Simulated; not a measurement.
Species: Yb III. Configuration: [Xe] 4f14. All-electron calculation, Dirac Kohn-Sham, PBE, spin-unpolarised, spherical densities, point nucleus; speed of light set to 116.481 atomic units (0.85 times the physical value, a model run). Program: a radial shooting solver on a logarithmic mesh with Libxc functionals.

Normalised radial functions P(r) = r R(r) (large component), r in bohr:

r	5s1/2	4f5/2
0.002913	0.1297	0.0000
0.003854	0.1491	0.0000
0.005099	0.1659	0.0000
0.006747	0.1763	0.0000
0.008927	0.1744	0.0000
0.01181	0.1527	0.0001
0.0155	0.1052	0.0003
0.02051	0.0246	0.0008
0.02714	-0.0838	0.0022
0.03591	-0.1975	0.0056
0.04751	-0.2700	0.0140
0.06287	-0.2399	0.0331
0.08318	-0.0678	0.0741
0.1101	0.1989	0.1544
0.1456	0.3880	0.2945
0.1927	0.2855	0.5053
0.2549	-0.1328	0.7660
0.3373	-0.5358	1.0095
0.4463	-0.4660	1.1420
0.5905	0.1417	1.1059
0.7814	0.8260	0.9306
1.034	1.0943	0.6950
1.368	0.8791	0.4683
1.81	0.4736	0.2862
2.395	0.1690	0.1572
3.169	0.0373	0.0755
4.192	0.0045	0.0293

5s1/2: eigenvalue -74.897 eV, 4 radial nodes at r = 0.0220, 0.0897, 0.236, 0.560 bohr, <r> = 1.16 bohr, 90 % of the charge inside 1.68 bohr. 4f5/2: eigenvalue -17.281 eV, 0 radial nodes, <r> = 0.782 bohr, 90 % of the charge inside 1.38 bohr.

The calculation behind this took 0.15 s of wall time on one thread (processor not recorded).
